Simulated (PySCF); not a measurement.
## [La(OCH3)2]+ at several levels of theory

Computed with PySCF 2.14.0 (density fitting, no spin-orbit coupling) at the geometry relaxed with PBE0:

```xyz
11
[La(OCH3)2]+ (singlet)
La    0.0000    0.0000   -1.0875
O     1.6619    0.0000    0.1427
C     2.6139    0.0000    1.1762
H     3.6324    0.0000    0.7564
H     2.4958    0.8936    1.8099
H     2.4958   -0.8936    1.8099
O    -1.6619    0.0000    0.1427
C    -2.6139    0.0000    1.1762
H    -3.6324    0.0000    0.7564
H    -2.4958   -0.8936    1.8099
H    -2.4958    0.8936    1.8099
```

```
 level                                                              basis    state  HOMO (eV)  gap (eV)  charge on La1 (e)  population of f-type functions on La1 (polarisation alone where 4f lies in the core)  dipole about the centre of mass (D)  largest force component (eV/Å)
  PBE0      La lcecp-1-SVP with ECP46, O def2-SVP, C def2-SVP, H def2-SVP  singlet     -11.78      5.60               1.50                                                                                  0.10                                 3.60                            0.01
revPBE                                                           the same  singlet     -10.31      3.50               1.35                                                                                  0.10                                 3.08                            0.65
  PBE0  La lcecp-1-TZVP with ECP46, O def2-TZVP, C def2-TZVP, H def2-TZVP  singlet     -11.81      5.65               1.67                                                                                  0.13                                 3.83                            0.36
```

In the lcecp rows the 4f levels are missing from HOMO and gap, and the state counts the valence alone.

Charges are Mulliken's, which hang on the basis. The relaxation used the grid (50, 194), these runs (75, 302) or, all-electron (x2c bases, spin-free X2C Hamiltonian), (99, 590).

What does M06-L with La lcecp-1-SVP with ECP46, O def2-SVP, C def2-SVP, H def2-SVP give here?

state singlet, HOMO (eV) -10.47, gap (eV) 4.43, charge on La1 (e) 1.56, population of f-type functions on La1 (polarisation alone where 4f lies in the core) 0.09, dipole about the centre of mass (D) 3.71, largest force component (eV/Å) 0.87. Time: 11 s on 2 threads of Arm Neoverse V2 (shared host), from an already converged density.

In the first row's basis the gap widens with exact exchange: 3.5 to 4.4 eV for revPBE, M06-L (none); 5.6 eV for PBE0 (a fixed share).

A frequency check found unstable modes (2, the lowest at -31 cm⁻¹), so the relaxed geometry is a saddle point, or these are noise.
